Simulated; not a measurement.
`F[BH][GaH][F]`. Charge 0, multiplicity 1.

```xyz
6

F     0.288   -1.005   -1.849
B    -0.004    0.068   -1.139
Ga    0.160    0.003    0.972
F    -1.396   -0.291    1.761
H    -0.358    1.036   -1.761
H     1.311    0.190    2.015
```

Question: List the harmonic frequencies (cm⁻¹, unscaled) at PBE0-D4/def2-TZVP. (An estimate is asked.)

Answer: the program gave: 50, 130, 203, 416, 543, 608, 661, 762, 1108, 1306, 1985, 2568.

Question: Is this a minimum?

Answer: Yes, all 12 modes are real.

Question: Give the ideal-gas thermochemistry at 298.15 K and 1 bar (rigid rotor, harmonic oscillator; point group C1, symmetry number 1).

Answer: Zero-point energy 61.8 kJ/mol; H(298) − E = 79.6 kJ/mol; entropy 330.0 J/(mol·K), of which translation 168.6, rotation 109.2, vibration 52.1; G(298) − E = -18.8 kJ/mol. Modes under 100 cm⁻¹ are hindered rotations or soft bends, so the harmonic entropy is rough.

Wall times of runs on this molecule (6 atoms): PBE0-D4/def2-TZVP relaxation, 43 s; PBE0-D4/def2-TZVP vibrational analysis, 85 s. They ran on 2 threads of Arm Neoverse V1. The hosts were shared with other jobs. The program was a development build.
